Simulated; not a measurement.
All-electron atom: the radium ion Ra4+ in [Hg] 6p4. Method: scalar-relativistic Kohn-Sham, LDA (Slater exchange, Perdew-Wang correlation), spin-polarised, spherical densities, finite nucleus; open shells are filled with parallel spins first (spin-orbit coupling, left out, can overturn this in heavy ions); Fermi nuclear charge, rms radius 5.7211 fm; computed with a radial shooting solver on a logarithmic mesh with Libxc functionals.

Local quantities along the radius. ELF = 1/(1 + alpha^2) is the electron localisation function; alpha = (tau - tau_W)/tau_unif compares the Pauli kinetic energy density with that of the uniform gas (summed over spins); r v_xc is r times the local exchange-correlation potential of spin up (hartree bohr); s = |grad rho|/(2 (3 pi^2)^(1/3) rho^(4/3)) is the reduced gradient. tau is taken from the large components.

r (bohr)     ELF    alpha    r v_xc       s
0.0006619  1.000  0.01917  -0.07921   1.151
0.0007706  1.000  0.01994  -0.08953   1.057
0.0008971  1.000  0.02089   -0.1011  0.9757
0.001044   1.000  0.02205   -0.1140  0.9048
0.001216   0.999  0.02348   -0.1283  0.8438
0.001415   0.999  0.02524   -0.1442  0.7917
0.001648   0.999  0.02744   -0.1617  0.7480
0.001918   0.999  0.03020   -0.1810  0.7120
0.002233   0.999  0.03371   -0.2020  0.6831
0.0026     0.999  0.03823   -0.2247  0.6609
0.003027   0.998  0.04416   -0.2491  0.6452
0.003523   0.997  0.05207   -0.2750  0.6357
0.004102   0.996  0.06283   -0.3021  0.6323
0.004775   0.994  0.07781   -0.3301  0.6351
0.005559   0.990  0.09920   -0.3585  0.6440
0.006472   0.983   0.1305   -0.3865  0.6587
0.007534   0.969   0.1777   -0.4134  0.6787
0.008771   0.941   0.2502   -0.4385  0.7023
0.01021    0.884   0.3628   -0.4612  0.7253
0.01189    0.777   0.5354   -0.4814  0.7396
0.01384    0.620   0.7836   -0.4999  0.7311
0.01611    0.458    1.087   -0.5193  0.6818
0.01875    0.356    1.343   -0.5436  0.5822
0.02183    0.338    1.399   -0.5777  0.4522
0.02542    0.403    1.217   -0.6247  0.3404
0.02959    0.529   0.9428   -0.6828  0.2853
0.03445    0.657   0.7219   -0.7460  0.2892
0.0401     0.732   0.6056   -0.8055  0.3329
0.04669    0.736   0.5994   -0.8529  0.3958
0.05435    0.659   0.7200   -0.8839  0.4550
0.06327    0.505   0.9892   -0.9025  0.4734
0.07307    0.377    1.286   -0.9233  0.4127
0.08507    0.362    1.327   -0.9699  0.2865
0.09903    0.483    1.034    -1.048  0.2081
0.1153     0.640   0.7500    -1.135  0.2310
0.1342     0.708   0.6415    -1.198  0.3196
0.1562     0.645   0.7426    -1.213  0.4254
0.1819     0.441    1.126    -1.191  0.4701
0.2118     0.299    1.530    -1.190  0.3447
0.2465     0.390    1.251    -1.263  0.1749
0.287      0.606   0.8065    -1.379  0.1721
0.3341     0.713   0.6339    -1.459  0.2780
0.3889     0.682   0.6826    -1.456  0.4167
0.4528     0.520   0.9600    -1.380  0.5375
0.5271     0.340    1.393    -1.293  0.5344
0.6137     0.351    1.359    -1.266  0.3920
0.7144     0.542   0.9191    -1.294  0.3382
0.8317     0.660   0.7185    -1.307  0.4198
0.9682     0.614   0.7927    -1.271  0.5489
1.127      0.474    1.054    -1.202  0.6528
1.312      0.380    1.278    -1.143  0.6751
1.528      0.432    1.146    -1.115  0.6613
1.778      0.587   0.8385    -1.089  0.7394
2.07       0.694   0.6647    -1.028  0.9744
2.41       0.679   0.6869   -0.9147   1.416
2.806      0.526   0.9491   -0.7564   2.209
3.266      0.258    1.696   -0.5753   3.715
3.803      0.063    3.847   -0.3981   6.837
4.427      0.008    11.16   -0.2473   14.01
5.153      0.001    42.53   -0.1353   32.59
5.999      0.000    221.0  -0.06340   88.06

On this mesh the ELF has minima near r = 0.022, 0.085, 0.21, 0.53, 1.3 bohr, which separate the shells, and maxima near 0.047 (0.74), 0.13 (0.71), 0.33 (0.71), 0.83 (0.66), 2.1 (0.69).

Cost: the run behind this took 0.34 s on one thread (processor not recorded).
